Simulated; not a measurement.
Results of a calculation; reference values are marked as such.
Ionisation of At2+, [Hg] 6p3, to At3+, [Hg] 6p2, under several functionals. Dirac Kohn-Sham, spin-unpolarised, spherical densities, point nucleus; open shells fill j = l - 1/2 first; a radial shooting solver on a logarithmic mesh with Libxc functionals.

| functional | E(At2+) (hartree) | Exc (hartree) | IE (eV) | -e(HOMO) (eV) | <r> HOMO (bohr) | IE error (eV) |
|---|---|---|---|---|---|---|
| PBE | -22926.6871 | -415.1529 | 26.069 | 21.637 | 2.444 | -0.511 |
| PBEsol | -22920.7095 | -409.1205 | 26.115 | 21.683 | 2.435 | -0.465 |
| exchange-only LDA | -22905.7522 | -394.0338 | 25.082 | 20.640 | 2.462 | -1.498 |
| LDA (Slater exchange, Perdew-Wang correlation) | -22914.6184 | -402.9795 | 26.372 | 21.908 | 2.436 | -0.208 |
| Wu-Cohen GGA | -22925.2676 | -413.7249 | 26.138 | 21.702 | 2.433 | -0.442 |
| XLYP | -22929.0172 | -417.4937 | 26.036 | 21.566 | 2.460 | -0.544 |
| LDA (Slater exchange, VWN5 correlation) | -22914.6534 | -403.0148 | 26.374 | 21.910 | 2.436 | -0.206 |
| HCTH/407 | -22939.2039 | -428.0735 | 26.220 | 21.786 | 2.437 | -0.360 |

NIST Atomic Spectra Database: 26.58 eV (semi-empirical). Closest: LDA (Slater exchange, VWN5 correlation). The Delta-SCF values span 1.29 eV, the total energies 33.45 hartree. The highest occupied level is 6p3/2. Spin polarisation and multiplet splitting are left out, so open shells lie too high by an amount that depends on their filling.

Beside tabulated values, note that spin-unpolarised runs miss the spin-polarisation part of the exchange energy of open shells.

Cost: 16 timed runs behind this needed 0.2 to 0.22 s of wall time each (median 0.21 s), on one thread (processor not recorded).
